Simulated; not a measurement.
Results of a calculation; reference values are marked as such.
The radon ion Rn4+, 82 electrons, occupied as [Xe] 4f14 5d10 6p2 6d2 (not the ground configuration). Code: a radial shooting solver on a logarithmic mesh with Libxc functionals. Model: non-relativistic Kohn-Sham, TPSS, spin-polarised, spherical densities, point nucleus; open shells are filled with parallel spins first (spin-orbit coupling, left out, can overturn this in heavy ions); meta-GGA in the generalised Kohn-Sham scheme; relativity is left out, which matters for an element this heavy.

Normalised radial functions P(r) = r R(r), r in bohr:

```
   r/bohr * 5p down (the largest magnitude, 1.15, reaches the edge; | marks zero)
 0.001694                             *
 0.002673                             *
 0.004183                             |*
   0.0066                             |*
  0.01041                             | *
  0.01643                             |    *
  0.02592                             |      *
   0.0409                             |       *
  0.06453                             | *
    0.101                    *        |
   0.1594                    *        |
   0.2514                             |          *
   0.3967                             |          *
   0.6259         *                   |
   0.9875  *                          |
    1.558                    *        |
    2.438                            *|
    3.847                             *
     6.07                             *
```

5p down: eigenvalue -168.72 eV, 3 radial nodes at r = 0.0711, 0.199, 0.473 bohr, <r> = 0.906 bohr, 90 % of the charge inside 1.29 bohr.

Run time: the calculation behind this took 0.32 s on one thread (processor not recorded).
